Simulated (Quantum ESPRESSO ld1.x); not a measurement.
Po41+, configuration [Kr] 4d7 (the NIST ground configuration). Calculated with ld1.x of Quantum ESPRESSO 7.5: Dirac Kohn-Sham, PW91, spin-unpolarised, spherical densities, point nucleus; open shells fill j = l - 1/2 first.

Spin-orbit splittings of the eigenvalues, e(l+1/2) - e(l-1/2), with zeta = 2 splitting/(2l+1) and mean radii in bohr:

[
 {"shell": "2p", "occ.": "6", "splitting (eV)": "2457", "zeta (eV)": "1638", "<r> j=l-1/2": "0.05291", "<r> j=l+1/2": "0.06208"},
 {"shell": "3p", "occ.": "6", "splitting (eV)": "562.3", "zeta (eV)": "374.9", "<r> j=l-1/2": "0.1575", "<r> j=l+1/2": "0.1735"},
 {"shell": "3d", "occ.": "10", "splitting (eV)": "119.0", "zeta (eV)": "47.59", "<r> j=l-1/2": "0.1504", "<r> j=l+1/2": "0.1552"},
 {"shell": "4p", "occ.": "6", "splitting (eV)": "172.4", "zeta (eV)": "114.9", "<r> j=l-1/2": "0.3399", "<r> j=l+1/2": "0.3651"},
 {"shell": "4d", "occ.": "7", "splitting (eV)": "35.72", "zeta (eV)": "14.29", "<r> j=l-1/2": "0.3542", "<r> j=l+1/2": "0.3612"},
 {"shell": "4f", "occ.": "0", "splitting (eV)": "10.42", "zeta (eV)": "2.978", "<r> j=l-1/2": "0.3318", "<r> j=l+1/2": "0.3348"},
 {"shell": "5p", "occ.": "0", "splitting (eV)": "70.17", "zeta (eV)": "46.78", "<r> j=l-1/2": "0.6073", "<r> j=l+1/2": "0.6405"}
]

Cost: the calculation behind this took 1.6 s (wall time) on one thread (processor not recorded).
